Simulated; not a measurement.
Valence configurations of No (all share [Rn]). All-electron calculation, Dirac Kohn-Sham, BLYP, spin-unpolarised, spherical densities, point nucleus; open shells are shared between the two j in proportion to 2j + 1. Program: a radial shooting solver on a logarithmic mesh with Libxc functionals. Energies are relative to 5f14 7s2; eigenvalues in eV.

valence               E (eV)  e(5f5/2)  e(5f7/2)  e(6d3/2)  e(6d5/2)  e(7p1/2)
5f14 7s2               0.000    -6.675    -4.347         -         -         -
5f13.5 6d0.5 7s2       3.085    -9.396    -7.010    -1.135    -0.651         -
5f14 7s1 7p1           3.518    -8.652    -6.321         -         -    -2.105
5f14 6d1 7s1           3.865    -7.098    -4.769    -0.832    -0.493         -
5f14 6d1.5 7s0.5       5.809    -7.203    -4.874    -0.960    -0.615         -
5f13 6d1 7s2           7.169   -11.882    -9.439    -1.713    -1.098         -
5f14 7p2               7.491   -10.365    -8.030         -         -    -2.830
5f12.5 6d1.5 7s2      12.223   -14.308   -11.809    -2.247    -1.515         -
5f12.5 6d0.5 7s2 7p1  13.309   -16.972   -14.468    -4.096    -3.210    -2.711
5f12 7s2 7p2          22.477   -22.493   -19.926         -         -    -3.793

NIST lists [Rn] 5f14 7s2 as the ground configuration; this level of theory agrees among the configurations tried. The energies are those of spherical spin-averaged densities, not of single terms.

Run times: 10 timed runs behind this took 0.26 to 0.31 s of wall time each (median 0.28 s), on one thread (processor not recorded).
